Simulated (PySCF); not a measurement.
# Predicted spectroscopic data

- couplings computed with B3LYP/pcJ-1 (spin–dipole term left out of most H,H and C,H couplings)
- coordinates at the PBE0-D3(BJ)/def2-SVP level
- GIAO PBE0/pcSseg-1 shieldings
- run in PySCF 2.14.0 with density-fitted response routines
- single conformer, no solvent, non-relativistic Hamiltonian, rapidly exchanging positions averaged

References, each an isolated molecule treated in the same way: ¹H (σref 31.27) and ¹³C (σref 184.41) against TMS. Multiplet labels drop J under 1 Hz and among equivalent protons, and merge close values. Unscaled 3J(H,H) run several per cent high. Splittings of carbon signals by F and P are missing where no couplings were computed. Where no couplings were computed, multiplicities follow the n + 1 count of equivalent neighbours, and m marks all less simple cases (inequivalent or close neighbours, rings, F or P nearby). Shifts are as computed. Against solution values, carbons near 30 ppm lie about +2 ppm off and those near 130 ppm about +5 ppm. Of 1211 compounds with measured shifts, 218 miss one by over three times the rms of a fit or turn the order of signals round; such compounds aren't used in these exercises.

Compound 1 (C₇H₁₅P). ¹H NMR (600 MHz, computed): δ 3.23 (m, 1H), 1.65 (m, 2H), 1.48 (m, 2H), 1.45 (m, 2H), 1.26 (m, 2H), 1.14 (m, 3H), 1.05 (d, 3H). ¹³C{¹H} NMR (computed): δ 36.4, 33.3, 28.5, 26.4, 22.8, 18.7. Structure: `CCCP1CC(C)C1`.

Compound 2 (C₄H₈O). ¹H NMR (600 MHz, computed): δ 3.92 (quint, J = 1.3 Hz, 1H), 3.74 (d, J = 1.6 Hz, 1H), 3.44 (s, 3H), 1.80 (d, J = 1.2 Hz, 3H). ¹³C{¹H} NMR (computed): δ 167.8 (C), 83.1 (CH2), 54.3 (CH3), 23.2 (CH3). Structure: `C(=C)(C)OC`.

Wall time of the runs: B3LYP/pcJ-1 indirect spin-spin coupling (13 atoms), 20 s; PBE0/pcSseg-1 NMR shielding (2 runs, 13 to 23 atoms), 8.6 to 49 s each. They ran on one thread of Arm Neoverse V1 (where recorded). The times give a sense of scale, and aren't a controlled comparison. Some hosts were shared, so the times are rough.
